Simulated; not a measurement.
Exchange energies: the exact (Fock) value of the Kohn-Sham orbitals and density-functional approximations, in hartree. Species: Bi [Hg] 6p3; Mo+ [Kr] 4d5; Mc [Rn] 5f14 6d10 7s2 7p3. Calculated with a radial shooting solver on a logarithmic mesh with Libxc functionals: non-relativistic Kohn-Sham, PBE, spin-polarised, spherical densities, point nucleus. Every spin shell is full or empty, so the densities are truly spherical. Functionals are evaluated on that one density, not self-consistently.

| functional | Bi | Mo+ | Mc |
|---|---|---|---|
| exact | -366.134 | -119.696 | -620.459 |
| LDA | -352.38 | -113.46 | -600.25 |
| B88 | -366.29 | -119.75 | -620.52 |
| PBE | -364.82 | -119.19 | -618.22 |
| revPBE | -365.12 | -119.38 | -618.60 |
| PW91 | -366.23 | -119.70 | -620.43 |
| SOGGA | -359.56 | -116.80 | -610.59 |
| G96 | -367.77 | -120.10 | -623.21 |
| revTPSS | -362.78 | -118.66 | -614.86 |
| r2SCAN | -365.41 | -119.63 | -618.66 |
| MVS | -366.36 | -119.77 | -620.40 |

Cost: 3 timed runs behind this took 0.22 to 0.42 s of wall time each, on one thread (processor not recorded).
